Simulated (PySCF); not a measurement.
This script is equivalent to a calculation on Db⁸⁸⁺ (dubnium, charge +88).

```python
from pyscf import gto, scf, dft, mp, cc
mol = gto.M(atom="Db 0 0 0", charge=88, spin=1, symmetry="D2h",
            basis=gto.etbs([(0, 18, 35, 2.2), (1, 12, 45, 2.2), (2, 5, 180, 2.4), (3, 4, 260, 2.4), (4, 4, 400, 2.4)]))
mf = scf.UHF(mol)
mf.irrep_nelec = {'Ag': (3, 3), 'B1u': (2, 2), 'B2u': (2, 2), 'B3u': (2, 1)}
mf.kernel()
```

What total energy does it give?

-24645.73750 hartree (calculated).

Which occupied shell lies highest, and where?

3p β, at -13012.4 eV.

What is ⟨S²⟩, and what would a pure spin state give?

0.750, against 0.75.

A non-relativistic calculation at this Z misses sizeable relativistic shifts. Spin-orbit coupling, absent here, splits the open shell strongly.
